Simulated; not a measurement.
Reactions of CH7ClSiSn, SMILES `[SiH3][SnH2][CH2]Cl`.

Computed with an electronic-structure code on PBE0-D4/def2-TZVP structures; ΔE is electronic, products minus reactants. CCSD(T)/CBS adds triple-zeta CCSD(T) − MP2 to the extrapolated MP2 energy (def2 sets, frozen cores). This one scheme is used for every species, atoms too. Functionals use def2-TZVPP. Open shells (•) are unrestricted, without spin–orbit coupling. Spin–orbit coupling would lower the free atoms: a little for C, Cl, Si; strongly for Sn. Elements past krypton have def2 core potentials. Bonds to Ge, Sn are less sure, by a few kJ/mol each and by 10 to 20 or more in all where they break to atoms, as the def2 sets lack core-valence functions. Scalar relativity is left out up to krypton. Each species was taken in one conformer, which may not be the lowest.

| reaction | CCSD(T)/CBS(def2) (kJ/mol) |
| --- | --- |
| `[SiH3][SnH2][CH2]Cl` + `CS[Si]O` → `CS[Si]O[SiH3]` + `Cl[CH2][SnH3]` | ? |
| `[SiH3][SnH2][CH2]Cl` + CH₃NH₂ → `C[NH][SnH2][SiH3]` + `CCl` | ? |
| `[SiH3][SnH2][CH2]Cl` → C• + Cl• + 7 H• + Si• + Sn• | 3175 |
| `[SiH3][SnH2][CH2]Cl` → `[CH2]` (triplet) + `[SiH3][SnH2][Cl]` | ? |
| `[SiH3][SnH2][CH2]Cl` + `[OH][AlH2]` → `[AlH2][O][SnH2][SiH3]` + `CCl` | -53 |
| `[SiH3][SnH2][CH2]Cl` + `[OH][AlH][SiH3]` → `[SiH3][O][AlH][SiH3]` + `Cl[CH2][SnH3]` | -73 |
| `[SiH3][SnH2][CH2]Cl` + H₂S → `[SiH3]S` + `Cl[CH2][SnH3]` | -20 |
| `[SiH3][SnH2][CH2]Cl` + H₂ → `Cl[CH2][SnH3]` + SiH₄ | 14 |
| `[SiH3][SnH2][CH2]Cl` + `[OH][GeH]` → `[SiH3][O][GeH]` + `Cl[CH2][SnH3]` | -58 |
| `[SiH3][SnH2][CH2]Cl` + H–F → `[F][SnH2][CH2]Cl` + SiH₄ | -27 |

(1) Fill in the missing values. (Estimate.)

Largest T1 diagnostic: 0.016, for `[OH][GeH]`.

Answers

(1) Computed: `[SiH3][SnH2][CH2]Cl` + `CS[Si]O` → `CS[Si]O[SiH3]` + `Cl[CH2][SnH3]`: -57.7 kJ/mol; `[SiH3][SnH2][CH2]Cl` + CH₃NH₂ → `C[NH][SnH2][SiH3]` + `CCl`: -10.6 kJ/mol; `[SiH3][SnH2][CH2]Cl` → `[CH2]` (triplet) + `[SiH3][SnH2][Cl]`: +294.5 kJ/mol.

Wall-clock times of runs on species here (2 to 13 atoms): PBE0-D4/def2-TZVPP single point (21 runs), 0.05 to 6.5 s each on 2 to 4 threads; CCSD(T)/def2-TZVPP single point (21 runs), 0.1 s to 5.9 min each on 2 to 4 threads, plus one NVIDIA H100 GPU for one of the runs; PBE0-D4/def2-TZVP relaxation (21 runs), 0.15 to 68 s each on 2 to 4 threads; PBE0-D4/def2-TZVP vibrational analysis (17 runs), 0.15 s to 3 min each on 2 to 4 threads. They ran on various AMD EPYC, Arm Neoverse and Intel Xeon processors (where recorded). Some hosts and some GPUs were shared, and the program was a development build.
